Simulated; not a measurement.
`C=CCN[SiH2]Cl` + `CB[SiH3]` → `CB[SiH2]Cl` + `C=CCN[SiH3]`  (redistribution)

Computed with an electronic-structure code on PBE0-D4/def2-TZVP structures; ΔE is electronic, products minus reactants. CBS: MP2 limit from def2 TZ/QZ plus the TZ coupled-cluster correction, frozen cores. Functionals use def2-TZVPP. B3LYP here is the variant with VWN-RPA as its local correlation; programs differ in this. One conformer a species, not always the lowest.

`C=CCN[SiH2]Cl`:

```xyz
14

C    -1.834   -1.176    0.757
C    -1.352   -1.058   -0.471
C    -0.080   -0.363   -0.843
N     0.705    0.080    0.285
Si    1.526    1.563    0.357
Cl    3.197    1.687   -0.864
H    -1.322   -0.740    1.608
H    -2.762   -1.700    0.947
H    -1.894   -1.494   -1.307
H     0.499   -1.024   -1.505
H    -0.326    0.511   -1.460
H     1.018   -0.676    0.876
H     2.005    1.758    1.742
H     0.620    2.631   -0.120
```

`CB[SiH3]`:

Cartesian coordinates in Å:
```
C 1.351 -0.249 -0.780
B 0.438 0.492 0.231
Si -1.494 0.022 0.577
H 1.861 -0.997 -0.146
H 2.150 0.360 -1.208
H 0.842 -0.814 -1.562
H 0.911 1.380 0.887
H -1.774 -0.119 2.035
H -1.948 -1.222 -0.106
H -2.338 1.148 0.074
```

`CB[SiH2]Cl`:

```xyz
10

C     1.265    0.933   -0.232
B     0.365    0.010    0.631
Si   -1.256   -0.882   -0.165
Cl   -2.522   -1.703    1.247
H     1.152    0.857   -1.315
H     0.934    1.949    0.048
H     2.323    0.894    0.039
H     0.624   -0.140    1.791
H    -0.821   -1.986   -1.067
H    -2.065    0.067   -0.978
```

`C=CCN[SiH3]`:

Cartesian coordinates in Å:
```
C 0.053 2.247 -1.291
C 0.305 0.998 -0.928
C -0.717 0.063 -0.362
N -0.371 -0.429 0.959
Si 0.411 -1.930 1.244
H -0.946 2.666 -1.208
H 0.827 2.895 -1.686
H 1.315 0.601 -1.010
H -0.829 -0.804 -1.024
H -1.694 0.560 -0.342
H -0.243 0.310 1.632
H -0.377 -3.007 0.586
H 1.805 -2.038 0.715
H 0.462 -2.132 2.715
```

```csv
level,ΔE (kcal/mol)
PBE-D4,6.0
PBE0-D4,5.9
B3LYP-D4,5.6
r2SCAN,6.0
PBE0,5.6
SCS-MP2/def2-TZVPP,5.0
CCSD/def2-TZVPP,5.4
HF/def2-QZVPP,4.1
```

Question: What does CCSD(T)/CBS give? (Best estimate.)

Answer: the program gave: +5.5 kcal/mol. The listed levels differ from it by 0.5, 0.4, 0.1, 0.5, 0.1, -0.5, -0.1, -1.4 kcal/mol.

Largest T1 diagnostic among the species: 0.012.

In def2-TZVPP, CCSD(T) changes the Hartree–Fock value by +1.4 kcal/mol (the triples alone add +0.2 kcal/mol) and MP2 changes it by +1.4 kcal/mol.

CCSD(T)/CBS has its own doubt, a few kJ/mol and more with outer-core shells, so smaller differences from it don't rank the levels.

Wall-clock times of runs on species here (10 to 14 atoms): PBE-D4/def2-TZVPP single point (4 runs), 2.7 to 23 s each on 2 to 4 threads, plus one NVIDIA H100 GPU for one of the runs; B3LYP-D4/def2-TZVPP single point (4 runs), 4.6 to 16 s each on 2 to 4 threads, plus one NVIDIA H100 GPU for one of the runs; CCSD(T)/def2-TZVPP single point (4 runs), 20 s to 5.4 min each on 2 to 4 threads, plus one NVIDIA H100 GPU for one of the runs; PBE0-D4/def2-TZVP vibrational analysis (3 runs), 1.8 to 4.2 min each on 2 to 4 threads. They ran on AMD EPYC 7R13 or Arm Neoverse V1 (where recorded). Some hosts and some GPUs were shared, and the program was a development build.
